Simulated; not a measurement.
Values are calculated unless marked as measured or tabulated.
Bk4+, 93 electrons, occupied as [Hg] 5f7 6p5 7s1 (not the ground configuration). Level of theory: Dirac Kohn-Sham, XLYP, spin-unpolarised, spherical densities, finite nucleus; open shells fill j = l - 1/2 first; Fermi nuclear charge, rms radius 5.82 fm (estimated from 0.836 A^(1/3) + 0.57 fm) (a radial shooting solver on a logarithmic mesh with Libxc functionals).

Normalised radial functions P(r) = r R(r) (large component), r in bohr:

```
   r/bohr * 6d3/2 (the largest magnitude, 0.755, reaches the edge; | marks zero)
 0.002419                             *
 0.003305                             *
 0.004479                             *
 0.006119                             *
 0.008293                             *
  0.01133                             *
  0.01548                             |*
  0.02098                             |*
  0.02866                             | *
  0.03884                             |   *
  0.05306                             |    *
  0.07249                             |      *
  0.09824                             |     *
   0.1342                             |*
   0.1819                       *     |
   0.2485                    *        |
   0.3395                          *  |
   0.4601                             |       *
   0.6286                             |             *
   0.8519                             |    *
    1.164               *             |
     1.59  *                          |
    2.155  *                          |
    2.944            *                |
     3.99                       *     |
     5.45                            *|
    7.446                             *
```

6d3/2 (empty): eigenvalue -37.802 eV, 3 radial nodes at r = 0.141, 0.372, 0.927 bohr, <r> = 2.10 bohr, 90 % of the charge inside 3.05 bohr.

Timing: the run behind this needed 0.22 s of wall time on one thread (processor not recorded).
